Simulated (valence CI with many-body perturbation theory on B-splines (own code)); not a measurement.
E1 transitions of Rn4+

Method: configuration interaction combined with many-body perturbation theory (CI+MBPT): four valence electrons over a frozen Dirac-Fock core [Xe] 4f14 5d10, a basis of 11 s, 11 p, 9 d, 7 f, 5 g, 2 h, 1 i functions for each j, with the one-electron correlation potential Σ1, the two-electron term Σ2, the three-electron term Σ3, Breit, model QED; selected CI, second order for the rest, scaled by the run's own slope (own B-spline code, finite nucleus).

No measured spectrum was set against this ion. As an estimate, levels hold to about 250 cm⁻¹ or 0.2 % of their energy and the worst to 1 %, as in measured heavy ions of charge 2 to 7; those with d or f electrons hold less well. Core correlation moves these levels by up to 15000 cm⁻¹, and in measured spectra 5 to 20 % of such shifts remained as error; rates that hang on mixing are uncertain with them. The list stops below the first excitations out of the core.

Lines 51 to 100 of 229 in falling wavelength, among levels below 34.258 eV, chosen from the strongest by gf and those to the six lowest levels. Wavelengths and rates use the calculated energies, so an error of 400 cm⁻¹ moves a line at 274.9 nm by 1.1 % and its rate by three times that or more. Electric multipoles are in the length gauge, E1 and E2 with the static RPA response of the core. Weak lines are less certain than strong ones. Lines between different terms over intervals too small for the method are left out, as are lines whose strength nearly cancels. The highest levels of a list are the least certain.

Levels are named by their leading jj configuration (3d3/2^4 stands for four electrons in 3d with j = 3/2), which in mixed levels can hold well under half, so a name can repeat and another be missing. Letters in brackets count levels of one name in rising energy.

```tsv
λ vac (nm)	Upper	Lower	A (s⁻¹)	S (a.u.)
274.9	(5f7/2 6s^2 6p3/2) J=2	(6s^2 6p3/2 6d5/2) J=2	1.15e+07	5.89e-01
272.3	(6s^2 6p1/2 7p1/2) J=1	(6s^2 6p1/2 7s) J=0 [a]	5.94e+07	1.78e+00
269.8	(6s^2 6p3/2 7p1/2) J=1	(6s^2 6p3/2 7s) J=2	2.20e+08	6.40e+00
267.7	(6s^2 6p1/2 7p1/2) J=1	(6s^2 6p1/2 6d5/2) J=2	3.69e+06	1.05e-01
265.5	(6s^2 6p3/2 7p1/2) J=2	(6s^2 6p3/2 7s) J=2	1.92e+08	8.88e+00
255.7	(6s^2 6p1/2 7p3/2) J=1	(6s 6p1/2 6p3/2^2) J=2 [b]	3.39e+07	8.41e-01
254.8	(6s^2 6p1/2 7p3/2) J=2	(6s 6p1/2 6p3/2^2) J=2 [b]	1.27e+07	5.17e-01
253.3	(6s^2 6p1/2 7p1/2) J=1	(6s^2 6p1/2 6d3/2) J=1	8.77e+07	2.11e+00
252.0	(6s^2 6p3/2 7p1/2) J=1	(6s^2 6p3/2 7s) J=1 [a]	5.03e+07	1.19e+00
250.2	(6s^2 6p1/2 7p1/2) J=0	(6s^2 6p1/2 7s) J=1	5.42e+08	4.19e+00
248.5	(6s 6p1/2^2 6d3/2) J=2	(6s^2 6p3/2 6d5/2) J=3	2.03e+06	7.68e-02
248.3	(6s^2 6p3/2 7p1/2) J=2	(6s^2 6p3/2 7s) J=1 [a]	1.05e+08	3.96e+00
234.1	(6s^2 6p1/2 7p3/2) J=1	(6s 6p1/2 6p3/2^2) J=1 [a]	2.23e+07	4.23e-01
233.9	(5f5/2 6s^2 6p3/2) J=2	(6s 6p1/2 6p3/2^2) J=2 [b]	2.47e+06	7.80e-02
233.4	(6s^2 6p1/2 7p3/2) J=2	(6s 6p1/2 6p3/2^2) J=1 [a]	1.51e+07	4.75e-01
224.9	(6s 6p1/2^2 6d3/2) J=2	(6s^2 6p3/2 7s) J=1 [a]	2.18e+06	6.10e-02
223.2	(6s^2 6p3/2 7p1/2) J=1	(6s^2 6p3/2 6d3/2) J=0	5.67e+07	9.34e-01
221.6	(6s^2 6p1/2 7p1/2) J=0	(6s^2 6p1/2 6d3/2) J=1	2.75e+08	1.48e+00
218.1	(5f7/2 6s^2 6p3/2) J=2	(6s 6p1/2 6p3/2^2) J=1 [b]	1.16e+07	2.96e-01
218.0	(6s^2 6p1/2 7p3/2) J=1	(6s^2 6p1/2 7s) J=0 [b]	2.01e+08	3.09e+00
215.7	(5f5/2 6s^2 6p3/2) J=2	(6s 6p1/2 6p3/2^2) J=1 [a]	4.44e+07	1.10e+00
214.5	(6s^2 6p3/2 7p1/2) J=1	(6s^2 6p3/2 6d3/2) J=1	2.63e+08	3.84e+00
213.1	(6s^2 6p3/2 7p1/2) J=1	(6s^2 6p3/2 6d3/2) J=2	1.76e+08	2.52e+00
210.4	(6s^2 6p3/2 7p1/2) J=2	(6s^2 6p3/2 6d3/2) J=2	1.44e+08	3.30e+00
207.4	(5f5/2 6s^2 6p3/2) J=3	(6s^2 6p1/2 6d5/2) J=3	6.96e+06	2.15e-01
207.1	(5f5/2 6s^2 6p3/2) J=3	(6s^2 6p1/2 6d5/2) J=2	2.13e+07	6.55e-01
206.8	(6s^2 6p1/2 7p3/2) J=1	(6s^2 6p1/2 7s) J=1	1.78e+08	2.33e+00
206.4	(6s^2 6p3/2 7p1/2) J=2	(6s^2 6p3/2 6d3/2) J=3	3.49e+08	7.58e+00
206.2	(6s^2 6p1/2 7p3/2) J=2	(6s^2 6p1/2 7s) J=1	6.28e+08	1.36e+01
205.2	(5f5/2 6s^2 6p3/2) J=1	(6s 6p1/2 6p3/2^2) J=1 [a]	2.37e+07	3.03e-01
202.4	(5f5/2 6s^2 6p1/2) J=2	(6s 6p1/2^2 6p3/2) J=1	6.26e+07	1.28e+00
198.8	(5f7/2 6s^2 6p3/2) J=4	(6s^2 6p1/2 6d5/2) J=3	3.87e+07	1.35e+00
197.0	(6s^2 6p1/2 7p3/2) J=1	(6s^2 6p1/2 7s) J=0 [a]	3.08e+08	3.49e+00
194.6	(6s^2 6p1/2 7p3/2) J=1	(6s^2 6p1/2 6d5/2) J=2	4.13e+08	4.50e+00
194.3	(6s^2 6p1/2 7p3/2) J=2	(6s^2 6p1/2 6d5/2) J=3	2.93e+08	5.30e+00
194.1	(6s^2 6p1/2 7p3/2) J=2	(6s^2 6p1/2 6d5/2) J=2	8.33e+06	1.50e-01
192.7	(5f5/2 6s^2 6p3/2) J=1	(6s^2 6p1/2 7s) J=0 [b]	2.48e+07	2.63e-01
192.3	(5f5/2 6s^2 6p3/2) J=2	(6s^2 6p1/2 7s) J=1	4.07e+07	7.13e-01
190.0	(6s 6p1/2^2 6d3/2) J=2	(6s^2 6p3/2 6d3/2) J=3	3.92e+06	6.63e-02
186.9	(6s^2 6p1/2 7p3/2) J=1	(6s^2 6p1/2 6d3/2) J=1	8.51e+07	8.22e-01
186.7	(5f7/2 6s^2 6p3/2) J=3	(6s^2 6p1/2 6d5/2) J=3	8.10e+06	1.82e-01
186.5	(5f7/2 6s^2 6p3/2) J=3	(6s^2 6p1/2 6d5/2) J=2	6.03e+06	1.35e-01
186.4	(6s^2 6p1/2 7p3/2) J=2	(6s^2 6p1/2 6d3/2) J=1	5.91e+06	9.45e-02
183.2	(6s^2 6p3/2 7p1/2) J=1	(6s^2 6p3/2 6d5/2) J=2	3.87e+07	3.53e-01
183.2	(6s 6p1/2^2 6p3/2) J=2	(6s^2 6p3/2^2) J=2	1.33e+06	2.02e-02
182.3	(6s^2 6p1/2 7p1/2) J=1	(6s^2 6p1/2 6d3/2) J=2	7.19e+08	6.45e+00
181.9	(5f5/2 6s^2 6p3/2) J=2	(6s^2 6p1/2 6d5/2) J=3	4.06e+07	6.03e-01
181.7	(5f5/2 6s^2 6p3/2) J=2	(6s^2 6p1/2 6d5/2) J=2	2.09e+07	3.09e-01
181.3	(6s^2 6p3/2 7p1/2) J=2	(6s^2 6p3/2 6d5/2) J=2	4.92e+06	7.24e-02
176.1	(5f5/2 6s^2 6p3/2) J=1	(6s^2 6p1/2 7s) J=0 [a]	8.84e+06	7.15e-02
```

Time and hardware: the run behind this took 7.8 min (wall time) on one thread of Intel Xeon at 2.3 GHz. The host was shared, so the time is rough.
